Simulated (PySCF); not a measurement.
A spin–spin coupling run with PySCF 2.14 (density fitting, non-relativistic, gas phase) on SMILES N#[C][Ga-]([C]#N)([C]#N)[C]#N, [C$_{4}$GaN$_{4}$]-:

```
{"job": {"kind": "j", "xc": "B3LYP", "basis": "pcJ-1"}, "charge": -1, "multiplicity": 1}
N     -0.357957    -2.576965    -3.152490
C     -0.449547    -1.766108    -2.326092
Ga    -0.611622    -0.394433    -0.916640
C      1.123632    -0.155114    -0.008068
N      2.141293    -0.009114     0.532139
C     -1.956190    -0.981066     0.402188
N     -2.745934    -1.328992     1.179300
C     -1.174505     1.317485    -1.721668
N     -1.505942     2.323016    -2.199104
```

Hardware: 1 thread of an x86-64 server CPU, shared host. The job also computes field gradients.

Problem. How large is the calculation?

Solution. 84 electrons, 257 basis functions and 1019 auxiliary functions.

Problem. How long does it take?

Solution. 100 s of wall time, with 12 SCF cycles. Times on a shared host scatter by some tens of per cent.

Problem. And these other runs on the same molecule and hardware: GIAO shielding at KT2/pcSseg-2; GIAO shielding at PBE0/pcSseg-1?

Solution. KT2/pcSseg-2: 351 functions, 60 s; PBE0/pcSseg-1: 177 functions, 27 s.
